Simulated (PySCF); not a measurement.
Task: Give a GFN2-xTB geometry of N-methylpyrrolidin-2-one, `CN1CCCC1=O`.

Result: 
```xyz
16
C5H9NO angstrom
C      2.1082   -0.0310    0.3099
N      0.6826   -0.0609    0.1487
C      0.0022    0.8558   -0.7335
C     -1.4142    0.2772   -0.8293
C     -1.5681   -0.5147    0.4681
C     -0.1391   -0.8518    0.8712
O      0.2145   -1.6660    1.6940
H      2.4378    0.9372    0.6976
H      2.6044   -0.2187   -0.6454
H      2.3760   -0.8137    1.0181
H      0.0007    1.8680   -0.3056
H      0.5068    0.8963   -1.7032
H     -1.4800   -0.3947   -1.6855
H     -2.1678    1.0537   -0.9435
H     -2.0055    0.0897    1.2652
H     -2.1659   -1.4174    0.3615
```

Orientation and origin are arbitrary. Atoms count from 1 in this order. The C–N distances run from 1.350 Å (N2–C6, drawn single) to 1.443 Å (N2–C3, drawn single), a spread of 0.093 Å. Of the pairs four or more bonds apart, O7···H10 is among the closest relative to their van der Waals radii: 2.42 Å, 89 % of the sum of Bondi's values. N2 (amide nitrogen) is planar (angles 123.8°, 121.6° and 114.4°, sum 359.8°, 0.04 Å off the plane of its three neighbours). The 5-membered ring N2–C3–C4–C5–C6 has internal angles of 103.5° to 114.4° (sum 533°, against 540° for a flat polygon); it is puckered, 0.12 Å rms from its mean plane, widest ring torsion 25°.

Bonds between heavy atoms (Å): C1–N2 1.435, N2–C3 1.443, C3–C4 1.533, C4–C5 1.528, C5–C6 1.523, C6=O7 1.210, N2–C6 1.350.

The geometry is computed with GFN2-xTB (gas phase).

Point group: C1 (no symmetry element, even within 0.4 Å). No GFN2-xTB frequencies stand behind this structure, so it isn't proved a minimum. One conformer, not necessarily the lowest (C1–N2–C3–C4 168°, N2–C3–C4–C5 25°, C3–C4–C5–C6 -24°, C4–C5–C6–O7 -166°).

Run time: the B3LYP/pcJ-1 indirect spin-spin coupling run behind this (16 atoms in its input) took 52 s of wall time on one thread (processor not recorded).
